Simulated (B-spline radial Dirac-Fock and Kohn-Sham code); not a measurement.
X-ray scattering factor of Bk⁷⁵⁺

System: the Bk⁷⁵⁺ ion, 1s2 2s2 2p6 3s2 3p6 3d4.

Method: configuration-average Dirac-Fock orbitals. Computed with a B-spline atomic structure program. f₀ is the Fourier transform of the spherical electron density, S the Waller-Hartree incoherent function, and s = sin θ/λ. The electron scattering factor follows from the Mott-Bethe formula f_e = 0.023934 Å⁻¹·(Z − f₀)/s².

| s (Å⁻¹) | f₀ | S | f_e (Å) |
| --- | --- | --- | --- |
| 0 | 22.000 | 0.000 | – |
| 0.07 | 21.991 | 0.009 | 366.382 |
| 0.08 | 21.988 | 0.012 | 280.521 |
| 0.1 | 21.981 | 0.018 | 179.550 |
| 0.12 | 21.973 | 0.026 | 124.701 |
| 0.15 | 21.958 | 0.041 | 79.825 |
| 0.18 | 21.939 | 0.059 | 55.448 |
| 0.21 | 21.917 | 0.080 | 40.749 |
| 0.26 | 21.874 | 0.123 | 26.599 |
| 0.31 | 21.821 | 0.174 | 18.724 |
| 0.37 | 21.745 | 0.247 | 13.157 |
| 0.45 | 21.624 | 0.363 | 8.909 |
| 0.54 | 21.462 | 0.519 | 6.200 |
| 0.65 | 21.227 | 0.743 | 4.292 |
| 0.79 | 20.872 | 1.079 | 2.919 |
| 0.95 | 20.396 | 1.523 | 2.032 |
| 1.14 | 19.745 | 2.122 | 1.423 |
| 1.38 | 18.812 | 2.962 | 0.983 |
| 1.66 | 17.611 | 4.014 | 0.690 |
| 2 | 16.062 | 5.329 | 0.484 |
| 2.41 | 14.184 | 6.875 | 0.341 |
| 2.91 | 12.052 | 8.605 | 0.240 |
| 3.5 | 9.938 | 10.360 | 0.170 |

f₀ starts at the number of electrons, 22, and has fallen to half at s ≈ 3.20 Å⁻¹. The sum of ⟨r²⟩ over the electrons is 0.2549 bohr². For an ion f_e diverges as s goes to zero, because of the net charge.
